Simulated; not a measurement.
Problem. Pa4+, 87 electrons, occupied as [Rn] 5f1. Method: Dirac Kohn-Sham, BLYP, spin-unpolarised, spherical densities, point nucleus; open shells fill j = l - 1/2 first; computed with a radial shooting solver on a logarithmic mesh with Libxc functionals. Some entries of the table are withheld. Estimate them.

orbital  occ.  eigenvalue (eV)  <r^2> (bohr^2)  <1/r> (bohr^-1)
1s1/2       2        -112840.8       0.0002695            120.7
2s1/2       2        -21016.26        0.003980            30.41
2p1/2       2        -20254.86        0.002750            30.30
2p3/2       4        -16626.41        0.003918            22.50
3s1/2       2              (1)         0.02575            11.07
3p1/2       2        -4967.446         0.02317            10.96
3p3/2       4        -4133.857         0.02931            8.902
3d3/2       4        -3587.472         0.02203            8.806
3d5/2       6        -3417.473         0.02367            8.386
4s1/2       2        -1371.060          0.1198            4.740
4p1/2       2        -1216.457             (2)            4.625
4p3/2       4        -1000.328             (3)            3.916
4d3/2       4        -754.0051             (4)              (5)
4d5/2       6        -714.1670             (6)              (7)
4f5/2       6        -390.7550          0.1518            3.315
4f7/2       8        -380.4847          0.1563            3.260
5s1/2       2              (8)          0.5200            2.093
5p1/2       2        -271.5283          0.5674            1.980
5p3/2       4        -221.0514          0.6998            1.719
5d3/2       4        -134.2444          0.8951            1.497
5d5/2       6        -126.7635          0.9521            1.443
6s1/2       2         -80.7746           2.441           0.8997
6p1/2       2         -63.1108           2.985           0.8060
6p3/2       4         -53.9643           3.730           0.7065
5f5/2       1         -37.9223           2.274           0.9468
5f7/2       0         -37.0744           2.364           0.9277

Solution. 
(1) 3s1/2 eigenvalue (eV): -5312.310
(2) 4p1/2 <r^2> (bohr^2): 0.1198
(3) 4p3/2 <r^2> (bohr^2): 0.1477
(4) 4d3/2 <r^2> (bohr^2): 0.1476
(5) 4d3/2 <1/r> (bohr^-1): 3.735
(6) 4d5/2 <r^2> (bohr^2): 0.1566
(7) 4d5/2 <1/r> (bohr^-1): 3.588
(8) 5s1/2 eigenvalue (eV): -330.9350

Cost: the calculation behind this took 0.28 s on one thread (processor not recorded).
